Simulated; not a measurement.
Fractional charge and spin in the 7s shell of uranium: the spin-up occupation runs from 0 to 1 and the spin-down occupation from 0 to 1; the fullest corner is U, [Rn] 5f(up 1.5, down 1.5) 6d(up 0.5, down 0.5) 7s(up 1, down 1). All-electron calculation, scalar-relativistic Kohn-Sham, SCAN, spin-polarised, spherical densities, finite nucleus; meta-GGA in the generalised Kohn-Sham scheme; Fermi nuclear charge, rms radius of each element as measured or else 0.836 A^(1/3) + 0.57 fm. Program: a radial shooting solver on a logarithmic mesh with Libxc functionals. Energy (eV) minus the two flat planes that join the four corners (they meet along the diagonal where the two added fractions sum to one electron); zero is where a piecewise linear energy would lie.

\begin{tabular}{lrrr}
down \ up & 0 & 0.5 & 1 \\ \hline
0 & 0.000 & -0.550 & 0.000 \\
0.5 & -0.550 & 0.437 & -0.480 \\
1 & 0.000 & -0.480 & 0.000 \\
\end{tabular}

Corners above the fullest one (they belong to U+ and the next ion): (up 1, down 0) 6.456 eV, (up 0, down 1) 6.456 eV, (up 0, down 0) 18.791 eV. With half an added electron in each spin the energy lies 0.437 eV from the planes, and with half an added electron in spin up alone -0.550 eV. The planes are only a guide here: the flat-plane condition holds for ground states with one frontier orbital, while this shell lies below other occupied shells, so the corners above the fullest one are inner-hole states and not the ground states of those ions.

Time and hardware: 6 timed runs behind this needed 0.41 to 0.44 s of wall time each (median 0.42 s), on one thread (processor not recorded).
